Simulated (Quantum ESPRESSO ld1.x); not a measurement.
Values are calculated unless marked as measured or tabulated.
Task: All-electron atom: Fm LXXXI in [Ar] 3d2. Code: ld1.x of Quantum ESPRESSO 7.5. Model: Dirac Kohn-Sham, PBEsol, spin-unpolarised, spherical densities, point nucleus; open shells are shared between the two j in proportion to 2j + 1. Some entries of the table are withheld. Estimate them.

| orbital | occ. | eigenvalue (Ry) | <r> (bohr) |
|---|---|---|---|
| 1s1/2 | 2 | -10998.9 | 0.01197 |
| 2s1/2 | 2 | (1) | 0.04907 |
| 2p1/2 | 2 | -2467.13 | 0.03924 |
| 2p3/2 | 4 | -2031.42 | 0.05041 |
| 3s1/2 | 2 | -978.189 | (2) |
| 3p1/2 | 2 | -953.614 | 0.1147 |
| 3p3/2 | 4 | -838.449 | 0.1321 |
| 3d3/2 | 0.8 | (3) | 0.1122 |
| 3d5/2 | 1.2 | (4) | 0.1172 |

Result: 
(1) 2s1/2 eigenvalue (Ry): -2530.79
(2) 3s1/2 <r> (bohr): 0.1234
(3) 3d3/2 eigenvalue (Ry): -807.739
(4) 3d5/2 eigenvalue (Ry): -784.327

The calculation behind this took 0.6 s of wall time on one thread (processor not recorded).
